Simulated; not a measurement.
The numbers below are computed, except where a source is named.
All-electron atom: U XXXVIII in [Kr] 4d10 4f9.

Code: a radial shooting solver on a logarithmic mesh with Libxc functionals. Model: Dirac Kohn-Sham, exchange-only PBE, spin-unpolarised, spherical densities, finite nucleus; open shells fill j = l - 1/2 first; Fermi nuclear charge, rms radius 5.8571 fm.

Energy parts (eV):
| part | energy |
|---|---|
| total | -743463.10 |
| kinetic | 912855.80 |
| electron-nucleus | -1844225.46 |
| Hartree | 199365.78 |
| exchange | -11459.21 |

Orbitals (lengths in bohr, moments of r in powers of bohr; <r^-3> diverges for s and p1/2):
| orbital | occ. | eigenvalue (eV) | <r> | <r^-3> |
|---|---|---|---|---|
| 1s1/2 | 2 | -116997.4 | 0.01366 | - |
| 2s1/2 | 2 | -22936.76 | 0.05654 | - |
| 2p1/2 | 2 | -22190.69 | 0.04575 | - |
| 2p3/2 | 4 | -18360.99 | 0.05597 | 35360 |
| 3s1/2 | 2 | -6763.553 | 0.1468 | - |
| 3p1/2 | 2 | -6420.690 | 0.1378 | - |
| 3p3/2 | 4 | -5532.630 | 0.1560 | 8839 |
| 3d3/2 | 4 | -4983.637 | 0.1344 | 1573 |
| 3d5/2 | 6 | -4802.946 | 0.1398 | 1211 |
| 4s1/2 | 2 | -2617.875 | 0.3118 | - |
| 4p1/2 | 2 | -2462.210 | 0.3087 | - |
| 4p3/2 | 4 | -2212.369 | 0.3407 | 2545 |
| 4d3/2 | 4 | -1963.416 | 0.3327 | 435.6 |
| 4d5/2 | 6 | -1915.285 | 0.3417 | 328.8 |
| 4f5/2 | 6 | -1596.148 | 0.3189 | 85.63 |
| 4f7/2 | 3 | -1582.514 | 0.3229 | 80.54 |

The highest occupied level is 4f7/2 at -1582.5 eV. The electron density at the nucleus is 6.123e+06 e/bohr^3. Summed over all electrons, <r^2> = 3.788 bohr^2, which gives a Langevin (diamagnetic) susceptibility term of -3 x 10^-6 cm^3/mol. The density falls to 0.001 e/bohr^3 at r = 1.03 bohr. For comparison, the ionisation energy in NIST's Atomic Spectra Database is 1590 eV (theoretical). In exact Kohn-Sham theory the highest level is minus the ionisation energy; the functional's error, spin-orbit coupling or QED terms that a run lacks, the filling of open shells and the uncertainty of a tabulated value can all part the two.

Beside tabulated values, note that spin-unpolarised runs miss the spin-polarisation part of the exchange energy of open shells.

Run time: the calculation behind this took 0.12 s on one thread (processor not recorded).
